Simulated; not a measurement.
The gradient vanishes at this geometry of CH5NSi2.

```xyz
9

Si     1.3032    -0.9670    -0.0534
Si    -0.9469    -0.5095     0.2508
C     -1.5114     1.0940     0.0661
N      2.4728     0.0575    -0.4312
H      1.6840    -2.3875     0.1288
H     -1.8805    -1.6076     0.6027
H     -2.5508     1.3755     0.1943
H     -0.8387     1.9046    -0.1909
H      2.2684     1.0401    -0.5672
```
Charge 0, spin multiplicity 1.

**Question.** Is this stationary point a minimum or a saddle point for PBE0-D3(BJ)/def2-TZVP, restricted? Give the evidence from the Hessian.

**Answer.** Minimum. Harmonic wavenumbers (cm⁻¹): 62, 107, 254, 274, 390, 417, 608, 667, 675, 754, 789, 820, 862, 973, 1120, 1390, 2237, 2250, 3162, 3255, 3606. The finite-difference Hessian keeps the D3 coordination weights fixed. Another start of this set ends 2.86 eV lower at this level (bonds 3 C–H, 1 C–Si, 2 H–Si, 2 N–Si; Cs).
